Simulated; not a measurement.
Isolated molecules relaxed with PBE0-D4/def2-TZVP; ΔE leaves out vibrations. CBS: MP2 limit from def2 TZ/QZ plus the TZ coupled-cluster correction, frozen cores. This one scheme is used for every species. For Ga outer-core shells are correlated without core-valence functions, which leaves a few kJ/mol of doubt a bond. Scalar relativity is left out up to krypton.

`C[N](C)[GaH2]` + `BO` → `B[O][GaH2]` + `CNC`  (ligand exchange at a Ga–N bond)

| species | CCSD(T)/CBS(def2) energy (Eh) |
| --- | --- |
| `C[N](C)[GaH2]` | -2059.55128 |
| `BO` | -101.80414 |
| `B[O][GaH2]` | -2026.35181 |
| `CNC` | -135.00321 |

(1) Work out ΔE.

Largest T1 diagnostic among the species: 0.016.

Answers

(1) ΔE = (-2026.35181) + (-135.00321) − (-2059.55128) − (-101.80414) = 0.00040 Eh = +1.1 kJ/mol.

From BLYP to BHLYP (50 % exact exchange), in def2-TZVPP and without D4, ΔE moves by −7.2 kJ/mol. Leaving LDA and LC-ωPBE aside and taking each functional with its dispersion term where it has one, the values, not all of them listed here, spread over 15.1 kJ/mol, from BHLYP-D4 to revPBE-D4. LDA lies +13.0 kJ/mol from PBE without D4.

Wall-clock times of runs on species here (5 to 12 atoms): revPBE-D4/def2-TZVPP single point (4 runs), 0.55 to 2.7 s each; PBE0-D4/def2-TZVP vibrational analysis (4 runs), 13 s to 2.8 min each. They ran on 2 to 4 threads of Arm Neoverse N1 or Arm Neoverse V1 (where recorded). Some hosts were shared, and the program was a development build.
